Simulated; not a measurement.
The numbers below are computed, except where a source is named.
Charge is removed step by step from the 3d down level of the americium ion Am2+, starting from [Ar] 3d(up 5, down 5) 4s2 4p6 4d10 4f14 5s2 5p6 5d10 5f7 6s2 6p6. Code: a radial shooting solver on a logarithmic mesh with Libxc functionals. Model: scalar-relativistic Kohn-Sham, r2SCAN, spin-polarised, spherical densities, finite nucleus; open shells are filled with parallel spins first (spin-orbit coupling, left out, can overturn this in heavy ions); meta-GGA in the generalised Kohn-Sham scheme; Fermi nuclear charge, rms radius 5.9048 fm.

removed (e),E - E(0) (eV),eigenvalue (eV),E minus straight line (eV)
0,0.000,-3951.2,0.000
0.25,988.38,-3975.0,-9.004
0.5,1982.7,-3999.0,-12.037
0.75,2983.1,-4023.2,-9.050
1,3989.5,-4047.6,0.000

Removing the whole electron costs 3989.5 eV by Delta-SCF, against 3951.2 eV from minus the eigenvalue at the starting occupation. Slater's transition state (half an electron removed) gives 3999.0 eV. Integrating minus the eigenvalue over the occupation (Janak's theorem) gives 3999.1 eV. In this scalar-relativistic scheme the density is built from large components alone, so the theorem holds only approximately. The mean slope of the eigenvalue, de/dn, is 96.4 eV per electron.

Timing: 5 timed runs behind this took 0.23 to 0.26 s of wall time each (median 0.24 s), on one thread (processor not recorded).
